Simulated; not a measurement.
Q: Coulomb parameter of the 4d shell of the cadmium ion Cd3+ in the model configuration [Kr] 4d7.5 5p1.5, as a second difference U = [E(n + 1) + E(n - 1) - 2 E(n)] / (1)^2 with all orbitals relaxed. "Bare": the charge of the atom changes with n. "Screened": the 5p shell takes up the change at fixed total charge, which measures U(4d,4d) + U(5p,5p) - 2 U(4d,5p). Calculated with a radial shooting solver on a logarithmic mesh with Libxc functionals: Dirac Kohn-Sham, BLYP, spin-unpolarised, spherical densities, point nucleus; open shells are shared between the two j in proportion to 2j + 1. Estimate both.

A: U(bare) = 16.374 eV, U(screened by 5p) = 3.889 eV.

Cost: 5 timed runs behind this took 0.17 to 0.18 s of wall time each (median 0.18 s), on one thread (processor not recorded).
